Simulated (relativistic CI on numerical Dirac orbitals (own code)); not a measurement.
# Slater and spin-orbit integrals, Rn¹⁷⁺

Computed by Dirac-Coulomb-Breit CI, KLI orbitals optimised for each configuration, model QED, unscaled Slater integrals (own radial code, finite nucleus).

Slater integrals F^k, G^k are unscaled and averaged over j, outside the closed core [Kr] 4d10 4f14; ζ comes from projecting the Hamiltonian with its Breit term on Σ l·s of the shell.

- 5s2.5p6.5d: ζ(5d) = 20335 cm⁻¹; <r>(5d) = 0.9084, <r^2>(5d) = 0.9253 (bohr units).
- 5s2.5p6.5f: ζ(5f) = 2448 cm⁻¹; <r>(5f) = 1.072, <r^2>(5f) = 1.302 (bohr units).
- 5s2.5p5.5d2: ζ(5p) = 206430, F^2(5d,5d) = 116420, F^4(5d,5d) = 80284, F^2(5p,5d) = 121180, G^1(5p,5d) = 150090, G^3(5p,5d) = 95689, ζ(5d) = 20501 cm⁻¹; <r>(5p) = 0.8045, <r^2>(5p) = 0.7234, <r>(5d) = 0.907, <r^2>(5d) = 0.9226 (bohr units).

(1) Give the Racah parameters of the d shell in 5s2.5p5.5d2.

In this model ζ of a weakly bound d, f or g electron outside closed shells comes out too small, for d by up to a factor of two or three and at times with the wrong sign; that of an outer p electron is too small as well.

Averages of the first 10 configurations, taken without configuration mixing, which lowers the lowest level and can move excited configurations by several eV; other configurations of the list can lie among them:

| Configuration | Parity | States | Average energy above the lowest level (eV) |
| --- | --- | --- | --- |
| 5s2.5p6.5d | even | 10 | 4.9 |
| 5s2.5p6.5f | odd | 14 | 106.0 |
| 5s2.5p5.5d2 | odd | 270 | 103.6 |
| 5s2.5p6.6s | even | 2 | 85.4 |
| 5s2.5p6.5g | even | 18 | 182.1 |
| 5s.5p6.5d2 | even | 90 | 188.5 |
| 5s2.5p6.6p | odd | 6 | 117.0 |
| 5s2.5p5.5d.5f | even | 840 | 203.9 |
| 5s2.5p6.6d | even | 10 | 158.6 |
| 5s2.5p5.5d.5g | odd | 1080 | 280.6 |

## Answers

(1) B = F²/49 − 5F⁴/441 = 1466 cm⁻¹ and C = 35F⁴/441 = 6372 cm⁻¹.

Cost: the calculation behind this took 0.98 s (wall time) on one thread of Intel Xeon 6975P-C (Granite Rapids). The host was shared with other jobs.
